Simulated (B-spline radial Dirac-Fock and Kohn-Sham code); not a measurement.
## The L3-M45M45 Auger spectrum of Es⁶⁺

System: einsteinium as Es⁶⁺, configuration 1s2 2s2 2p6 3s2 3p6 3d10 4s2 4p6 4d10 4f14 5s2 5p6 5d10 5f7 6s2 6p6.

Level of theory: relaxed Dirac-Fock hole states (ΔSCF) with Breit and QED corrections and a finite nucleus; a B-spline atomic structure program. The two-hole levels come from diagonalising the Coulomb interaction among the jj configurations; intensities are independent-particle Coulomb rates. Kinetic energies are from the vacuum level. Correlation energy is missing from these numbers. Open outer shells are spectators and are not coupled to the holes.

| kinetic energy (eV) | J | leading jj holes (weight) | leading LS term (weight) |
| --- | --- | --- | --- |
| 10895.4 | 0 | M4M4 (1.00) | ³P0 (0.56) |
| 10928.7 | 2 | M4M4 (1.00) | ³F2 (0.64) |
| 11165.4 | 4 | M4M5 (1.00) | ¹G4 (0.83) |
| 11166.5 | 1 | M4M5 (1.00) | ³P1 (1.00) |
| 11172.8 | 2 | M4M5 (1.00) | ³P2 (0.51) |
| 11186.4 | 3 | M4M5 (1.00) | ³F3 (1.00) |
| 11392.0 | 0 | M5M5 (1.00) | ¹S0 (0.56) |
| 11420.6 | 2 | M5M5 (1.00) | ¹D2 (0.48) |
| 11432.4 | 4 | M5M5 (1.00) | ³F4 (0.83) |

The intensity is shared as follows: 11165.4 eV 47.2 %, 11432.4 eV 25.8 %, 11186.4 eV 8.1 %, 11420.6 eV 7.7 %, 11172.8 eV 6.1 %, 10928.7 eV 2.7 %, 11392.0 eV 1.5 %, 10895.4 eV 0.5 %, 11166.5 eV 0.4 %.

The strongest line, by its leading LS label ¹G4, lies at 11165.4 eV. The mean weight of the leading component is 1.00 in jj and 0.71 in LS coupling, so jj labels describe these levels better.

Run: 70 s of CPU time on 1 thread of Intel(R) Xeon(R) Platinum 8375C CPU @ 2.90GHz (shared host), peak memory 0.62 GiB.

Values without a named source are computed, but for edge energies of neutral atoms, which are taken from tables.
